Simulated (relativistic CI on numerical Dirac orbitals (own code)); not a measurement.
Method of calculation: Dirac-Coulomb-Breit CI, orbitals from a KLI potential per configuration, QED by a radiative potential, unscaled Slater integrals (own radial code, finite nucleus).

The strongest absorption lines from the ground level of an ion, among the configurations computed and to levels below about 6410 eV (vacuum wavelength in Å, gf): 2.5970 (0.00029), 3.3345 (0.00016), 5.9404 (1.6), 6.1982 (0.11).

(1) Which ion is it?
A. Md LXXXVIII
B. Hs XCV
C. Md XC
D. Fr LXXIV

Results:

(1) A. Md LXXXVIII has 14 electrons and the ground level 3s²3p² ³P0; the strongest line goes to 3s²3p3d ³D°1. The pattern of lines fixes the number of electrons, and along that sequence the line energies rise steadily with the charge (about as its square where n changes within one kind of shell, about linearly where n is kept but much faster in heavy ions where fine structure, which grows about as Z⁴, sets the gap, and irregularly where shells cross), which fixes Z. Configurations outside the model, such as inner-shell arrays, can give stronger lines. At this charge energies of transitions that change n are usually good to better than 1 %, and those within a shell (Δn = 0) to a few per cent.

LS names give the leading component of a level, which can be under half, so a name can repeat, a term be missing and a line seem to break the LS rules.

Run time: the calculation behind this took 0.76 s of wall time on one thread (processor not recorded).
